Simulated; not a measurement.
A made-up structure of C₂HBCl, doublet:

```xyz
5
angstrom
Cl -0.0813 -1.4181 1.8841
C -0.4182 -0.3720 0.3538
B -1.2813 0.3055 -0.8657
C 0.3303 0.5301 -0.5981
H 1.4505 0.9545 -0.7740
```

It is relaxed with PBE-D4/def2-SVP and then PBE0-D4/def2-TZVP. Atoms count as bonded within 1.22 times the sum of their covalent radii (H–H: 0.88 Å). The end point is not checked to be a true minimum.

Q: Does its bonding change? (A judgement: the text doesn't fix the answer.)

A: By the calculation: No: no bond forms or breaks.

Where it ends: The first stage lowers the energy by 1.34 eV in 6 steps. It ends as C₂HBCl ([Cl][C]1[B][CH]1):
```
5
angstrom
Cl -0.0725 -1.2662 1.6823
C -0.3736 -0.3322 0.3159
B -1.1440 0.2729 -0.7731
C 0.2950 0.4732 -0.5339
H 1.2951 0.8523 -0.6912
```

Labels in which every atom is bracketed show which atoms are joined, not bond orders.

For scale, one of the runs: PBE0-D4/def2-TZVP relaxation, 136 basis functions, launched by `dft run in.yaml --threads 2 --pin off --events-out ev --progress --plain --max-ram 4352MiB`. The run took about 27 s on 2 CPU threads of an Arm Neoverse V1 (shared host).
